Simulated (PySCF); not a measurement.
Mo(C5H4Me)2Br2, C12H14Br2Mo (singlet state).
Geometry (PBE0-D3(BJ)/def2-SVP, Å), atoms numbered from 1 in this order:
```
atom  x, y, z in Å
Mo1   -0.038    0.095    0.019
C2     0.314    0.254    2.314
C3     1.613    0.515    2.995
C4    -0.671    1.212    1.892
C5    -1.790    0.487    1.418
C6    -1.515   -0.915    1.536
C7    -0.239   -1.044    2.101
H8     2.401   -0.123    2.568
H9     1.516    0.284    4.068
H10    1.921    1.560    2.879
H11   -0.574    2.294    1.956
H12   -2.716    0.930    1.060
H13   -2.167   -1.734    1.238
H14    0.283   -1.980    2.283
C15    0.202   -0.412   -2.325
C16    1.301   -1.103   -3.052
C17   -0.958   -1.006   -1.731
C18   -1.807    0.062   -1.301
C19   -1.140    1.309   -1.544
C20    0.080    0.989   -2.190
H21    2.268   -0.629   -2.839
H22    1.107   -1.033   -4.136
H23    1.371   -2.159   -2.769
H24   -1.184   -2.071   -1.718
H25   -2.816   -0.061   -0.919
H26   -1.515    2.311   -1.348
H27    0.839    1.705   -2.493
Br28   1.889    1.843    0.041
Br29   1.905   -1.623    0.027
```

Method used: PySCF 2.14.0, density-fitted response routines, TDDFT PBE0/def2-SVPD, vertical, gas phase, core orbitals frozen in the response, def2 core potentials past Kr. Spin–orbit coupling is left out.

Frontier orbitals with the atoms that hold most of them (Löwdin shares over 4%, at most four atoms; ? is withheld):

```json
{"orbital": "LUMO+2", "ε (eV)": "-1.11", "atoms": "Mo1 50%, C5 10%, C18 9%, C6 7%"}
{"orbital": "LUMO+1", "ε (eV)": "-1.24", "atoms": "Mo1 51%, Br28 7%, C20 6%, C15 6%"}
{"orbital": "LUMO", "ε (eV)": "?", "atoms": "Mo1 36%, Br29 13%, Br28 12%, C7 9%"}
{"orbital": "HOMO", "ε (eV)": "-5.36", "atoms": "?"}
{"orbital": "HOMO-1", "ε (eV)": "-6.35", "atoms": "?"}
{"orbital": "HOMO-2", "ε (eV)": "-6.58", "atoms": "Br28 69%, C20 5%"}
{"orbital": "HOMO-3", "ε (eV)": "-6.68", "atoms": "Br29 70%"}
```

Task: Give the leading atoms of the HOMO.

Result: Mo1 (bonded to 2 Br and 10 C) 52%; Br28 (bonded to Mo) 15%; Br29 (bonded to Mo) 14%. By element: molybdenum 52%, bromine 29%.

Task: Which atoms hold the HOMO-1, and with what shares?

Result: Br28 (bonded to Mo) 47%; Br29 (bonded to Mo) 44%.

Task: What is the LUMO energy, and the HOMO–LUMO gap?

Result: ε(LUMO) = -1.60 eV; the gap is 3.76 eV (0.1381 hartree).

Task: How does S1 compare with the orbital gap of 3.76 eV?

Result: S1 is at 1.95 eV (f = 0.0006), 1.80 eV below the gap, made of HOMO→LUMO (96%). Without the coupling terms of the response equations the lowest excitation would equal the gap.

Task: One configuration dominates each of S1, S2, S5, S6 and S8. Which, and how do the shares of the two leading atoms of either orbital change from the occupied to the empty one?

Result: 
- S1 (1.95 eV, f 0.0006), HOMO→LUMO (96%): Mo1 52% → 36%, Br28 15% → 12%, Br29 14% → 13%; the Löwdin share of molybdenum is 52% in HOMO and 36% in LUMO
- S2 (2.39 eV, f 0.0004), HOMO→LUMO+1 (94%): Mo1 52% → 51%, Br28 15% → 7%; the Löwdin share of molybdenum is 52% in HOMO and 51% in LUMO+1
- S5 (3.55 eV, f 0.0003), HOMO-1→LUMO (99%): Br28 47% → 12%, Br29 44% → 13%, Mo1 at most 4% → 36%; the Löwdin share of molybdenum is at most 4% in HOMO-1 and 36% in LUMO
- S6 (3.74 eV, f 0.0000), HOMO-2→LUMO (93%): Br28 69% → 12%, C20 5% → at most 9%, Mo1 at most 4% → 36%, Br29 at most 4% → 13%; the Löwdin share of molybdenum is at most 4% in HOMO-2 and 36% in LUMO
- S8 (3.92 eV, f 0.0024), HOMO-1→LUMO+1 (96%): Br28 47% → 7%, Br29 44% → at most 6%, Mo1 at most 4% → 51%; the Löwdin share of molybdenum is at most 4% in HOMO-1 and 51% in LUMO+1 (ligand-to-metal charge transfer by this measure)

Run on 2 threads, AMD EPYC 9R45 (x86_64), no GPU (shared host).
